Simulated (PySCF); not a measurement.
Heteroatom series: benzo-fused heterole. Isolated molecules, 0 K electronic values unless said otherwise. Strings in code marks are SMILES.

Level of theory: ωB97X-D3(BJ)/def2-TZVP // PBE0-D3(BJ)/def2-SVP run with PySCF. All candidates: neutral, multiplicity 1. Delta-SCF ions had no search for a lower state. Excitations are Tamm–Dancoff values on a coarser integration grid. The basis has no diffuse functions, so Rydberg states are missing or too high.

```
Property                                    Value
---------------------------------------  --------
S1 excitation (TDA)                       4.88 eV
hole reorganisation energy (four-point)  0.451 eV
vertical ionisation energy (Delta-SCF)    8.28 eV
```

Task: Name which member has these values.
A) `CC1(C)C=Cc2ccccc21`
B) `[CH]1=Cc2cccc[c]2[SnH2]1`
C) `C=C1C=Cc2ccccc21`
D) `C1=Cc2ccccc2C1`

Result: B, `[CH]1=Cc2cccc[c]2[SnH2]1`. The others give `C=C1C=Cc2ccccc21`: 4.09 eV, 0.387 eV, 8.09 eV; `CC1(C)C=Cc2ccccc21`: 5.18 eV, 0.363 eV, 8.01 eV; `C1=Cc2ccccc2C1`: 5.19 eV, 0.351 eV, 8.13 eV
